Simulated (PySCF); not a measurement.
Compound: C6H7N.
Numbering: `[CH3:1][c:2]1[cH:3][cH:4][cH:5][n:6][cH:7]1` (hydrogens: H8, H9, H10 on C1; H11 on C3; H12 on C4; H13 on C5; H14 on C7)

The same species was optimised twice, with GFN2-xTB and with PBE0-D3(BJ)/def2-SVP (PySCF), and the same property calculations (PySCF, gas phase) were run on both structures.

```csv
coordinate,GFN2-xTB,PBE0-D3(BJ)/def2-SVP,change
C2–C7 (Å),1.392,1.402,+0.010
N6–C7 (Å),1.320,1.328,+0.008
C5–N6 (Å),1.322,1.330,+0.008
C4–C5 (Å),1.387,1.394,+0.007
C2–C3 (Å),1.390,1.398,+0.008
C3–C4 (Å),1.385,1.392,+0.007
C1–C2 (Å),1.496,1.499,+0.003
C1–C2–C3 (°),121.6,122.3,+0.7
C2–C7–N6 (°),124.0,124.5,+0.5
C3–C2–C7 (°),116.9,116.5,-0.4
C5–N6–C7 (°),118.3,117.9,-0.4
C1–C2–C7 (°),121.5,121.2,-0.3
C2–C3–C4 (°),119.5,119.6,+0.1
C3–C4–C5 (°),118.3,118.4,+0.1
C4–C5–N6 (°),123.0,123.0,0.0
```

Rotational constants: A = 5778, B = 2623, C = 1824 MHz (GFN2-xTB) against A = 5719, B = 2588, C = 1802 MHz (PBE0-D3(BJ)/def2-SVP).

On the GFN2-xTB structure: HOMO (eV) -7.25 [PBE0/pcSseg-1]; LUMO (eV) -0.67 [PBE0/pcSseg-1]; dipole (D) 2.47 [PBE0/pcSseg-1]; GIAO shielding of C1 (ppm) 165.9 [PBE0/pcSseg-1]; GIAO shielding of C2 (ppm) 49.1 [PBE0/pcSseg-1]; GIAO shielding of C3 (ppm) 45.2 [PBE0/pcSseg-1]; GIAO shielding of C4 (ppm) 58.8 [PBE0/pcSseg-1]; GIAO shielding of C5 (ppm) 34.0 [PBE0/pcSseg-1]; GIAO shielding of N6 (ppm) -94.4 [PBE0/pcSseg-1]; GIAO shielding of C7 (ppm) 30.9 [PBE0/pcSseg-1].

Question: What do these properties become on the PBE0-D3(BJ)/def2-SVP structure?

Answer: 
```csv
property,level,on GFN2-xTB,on PBE0-D3(BJ)/def2-SVP,change
HOMO (eV),PBE0/pcSseg-1,-7.25,-7.30,-0.05
LUMO (eV),PBE0/pcSseg-1,-0.67,-0.73,-0.06
dipole (D),PBE0/pcSseg-1,2.47,2.50,+0.03
"energy, GFN2-xTB geometry as zero (kcal/mol)",PBE0/pcSseg-1,0.0,-0.3,-0.3
GIAO shielding of C1 (ppm),PBE0/pcSseg-1,165.9,164.1,-1.8
GIAO shielding of C2 (ppm),PBE0/pcSseg-1,49.1,47.2,-1.9
GIAO shielding of C3 (ppm),PBE0/pcSseg-1,45.2,43.3,-1.9
GIAO shielding of C4 (ppm),PBE0/pcSseg-1,58.8,56.5,-2.3
GIAO shielding of C5 (ppm),PBE0/pcSseg-1,34.0,31.4,-2.6
GIAO shielding of N6 (ppm),PBE0/pcSseg-1,-94.4,-97.6,-3.2
GIAO shielding of C7 (ppm),PBE0/pcSseg-1,30.9,28.0,-2.9
```

The heavy atoms differ by 0.010 Å rms after alignment. Among bonds between heavy atoms C2–C7 changes most (+0.010 Å). Changes are differences of the printed values. Neither structure is proved a minimum here.

Wall time of the runs with 14 atoms in the input: PBE0/pcSseg-1 NMR shielding (2 runs), 20 s each; PBE0-D3(BJ)/def2-SVP geometry optimisation, 34 s. They ran on one thread of Arm Neoverse V1 (where recorded). The times give a sense of scale, and aren't a controlled comparison. Some hosts were shared, so the times are rough.
